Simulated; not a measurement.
Computed with an electronic-structure code on PBE0-D4/def2-TZVP structures; ΔE is electronic, products minus reactants. CBS: MP2 limit from def2 TZ/QZ plus the TZ coupled-cluster correction, frozen cores. DFT in def2-TZVPP. For As outer-core shells are correlated without core-valence functions, which leaves a few kJ/mol of doubt a bond. Scalar relativity is left out up to krypton.

Reaction (adduct formation): `[CH3][AlH][CH3]` + `[AsH3]` → `[CH3][AlH-]([CH3])[AsH3+]`

```
 level  ΔE (kJ/mol)
revPBE        -25.4
  BLYP        -16.6
```

**Question.** What does CCSD(T)/CBS give? (Estimate.)

**Answer.** The program gave: -44.3 kJ/mol. The listed levels differ from it by 18.9, 27.7 kJ/mol.

Largest T1 diagnostic among the species: 0.011.

From PBE to PBE0 (25 % exact exchange), in def2-TZVPP and without D4, ΔE moves by −3.5 kJ/mol. In def2-TZVPP, CCSD(T) changes the Hartree–Fock value by −23.3 kJ/mol (the triples alone add −3.5 kJ/mol) and MP2 changes it by −26.8 kJ/mol. At CCSD(T), def2-SVP lies +5.8 kJ/mol from the extrapolated value and def2-TZVPP −0.9 kJ/mol.

CCSD(T)/CBS has its own doubt, a few kJ/mol and more with outer-core shells, so smaller differences from it don't rank the levels.

Wall-clock times of runs on species here (4 to 14 atoms): CCSD(T)/def2-SVP single point (3 runs), 0.25 to 3.5 s each; PBE0-D4/def2-TZVP vibrational analysis (3 runs), 4.7 s to 2.3 min each. They ran on 2 to 4 threads of Intel Xeon 6975P-C (where recorded). Some hosts were shared, so the times are rough. The program was a development build.
